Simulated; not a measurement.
Db14+, configuration [Rn] 5f5. All-electron calculation, scalar-relativistic Kohn-Sham, BLYP, spin-polarised, spherical densities, finite nucleus; open shells are filled with parallel spins first (spin-orbit coupling, left out, can overturn this in heavy ions); Fermi nuclear charge, rms radius 5.96 fm (estimated from 0.836 A^(1/3) + 0.57 fm). Program: a radial shooting solver on a logarithmic mesh with Libxc functionals.

Normalised radial functions P(r) = r R(r), r in bohr:

| r | 5d up | 5d down |
|---|---|---|
| 0.0009653 | 0.0001 | 0.0001 |
| 0.001287 | 0.0001 | 0.0001 |
| 0.001703 | 0.0002 | 0.0002 |
| 0.002254 | 0.0005 | 0.0005 |
| 0.002982 | 0.0010 | 0.0010 |
| 0.003977 | 0.0022 | 0.0022 |
| 0.005263 | 0.0044 | 0.0044 |
| 0.006963 | 0.0090 | 0.0090 |
| 0.009287 | 0.0184 | 0.0184 |
| 0.01229 | 0.0362 | 0.0363 |
| 0.01626 | 0.0692 | 0.0693 |
| 0.02169 | 0.1293 | 0.1295 |
| 0.02869 | 0.2241 | 0.2245 |
| 0.03796 | 0.3590 | 0.3596 |
| 0.05023 | 0.5140 | 0.5149 |
| 0.067 | 0.6230 | 0.6239 |
| 0.08864 | 0.5557 | 0.5564 |
| 0.1173 | 0.2052 | 0.2051 |
| 0.1564 | -0.3910 | -0.3922 |
| 0.207 | -0.8387 | -0.8401 |
| 0.2739 | -0.6752 | -0.6751 |
| 0.3653 | 0.2158 | 0.2191 |
| 0.4833 | 1.1756 | 1.1787 |
| 0.6395 | 1.4703 | 1.4686 |
| 0.8461 | 1.0324 | 1.0301 |
| 1.128 | 0.4215 | 0.4235 |
| 1.493 | 0.0989 | 0.1007 |
| 1.976 | 0.0115 | 0.0119 |
| 2.635 | 0.0005 | 0.0005 |
| 3.486 | 0.0000 | 0.0000 |

5d up: eigenvalue -465.77 eV, 2 radial nodes at r = 0.130, 0.345 bohr, <r> = 0.647 bohr, 90 % of the charge inside 0.927 bohr. 5d down: eigenvalue -460.84 eV, 2 radial nodes at r = 0.130, 0.344 bohr, <r> = 0.647 bohr, 90 % of the charge inside 0.928 bohr.

The run behind this needed 0.32 s (wall time) on one thread (processor not recorded).
